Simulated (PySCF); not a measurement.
All of these have the formula C5H4ClN. The calculation used TDDFT PBE0/def2-SVPD, vertical, gas phase, core orbitals frozen in the response in PySCF 2.14.0, density-fitted response routines. Geometries: GFN2-xTB; one conformer of each isolated species. Triplets are in the Tamm–Dancoff approximation.

A. `ClC1=CC=NC=C1`
B. `ClC1=CC=CC=N1`
C. `n1cccc(c1)Cl`

Lowest singlet levels (six at most, fewer where fewer were computed) with oscillator strengths:

1. 243 nm (f 0.003); 232 nm (f 0.055); 230 nm (f 0.000); 205 nm (f 0.150); 186 nm (f 0.000); 179 nm (f 0.000); T1 4.14 eV
2. 254 nm (f 0.004); 243 nm (f 0.000); 223 nm (f 0.013); 202 nm (f 0.062); 183 nm (f 0.000); 182 nm (f 0.259); T1 4.18 eV
3. 257 nm (f 0.004); 241 nm (f 0.000); 232 nm (f 0.046); 205 nm (f 0.132); 186 nm (f 0.000); 178 nm (f 0.124); T1 4.11 eV

**Question.** Which spectrum belongs to which structure?

**Answer.** 1 = B, 2 = A, 3 = C.
- A: S1 at 4.88 eV, HOMO→LUMO (99%); Löwdin shares by element: HOMO nitrogen 61%, carbon 26% or more; LUMO carbon 46% or more, nitrogen 21% (atoms not listed hold the other 33%); HOMO -7.73 and LUMO -1.17 eV; point group C2v, 2 of its 6 listed states under f = 0.0005.
- B: S1 at 5.11 eV, HOMO-1→LUMO (99%); Löwdin shares by element: HOMO carbon 48% or more, chlorine 26% (atoms not listed hold the other 26%); LUMO carbon 50% or more, nitrogen 22% (atoms not listed hold the other 28%); HOMO -7.59 and LUMO -1.20 eV; point group Cs, 3 of its 6 listed states under f = 0.0005.
- C: S1 at 4.83 eV, HOMO-1→LUMO (99%); Löwdin shares by element: HOMO carbon 50% or more, chlorine 26% (atoms not listed hold the other 24%); LUMO carbon 48% or more, nitrogen 22% (atoms not listed hold the other 29%); HOMO -7.60 and LUMO -1.21 eV; point group Cs, 2 of its 6 listed states under f = 0.0005.
A and C have S1 within 0.05 eV of each other; their strongest listed levels stand at 6.80 eV (f 0.259) and 6.05 eV (f 0.132).

Run times: 3 timed runs behind this (TDDFT PBE0/def2-SVPD; inputs of 11 atoms) took 15 to 23 s of wall time each, on one thread (processor not recorded).
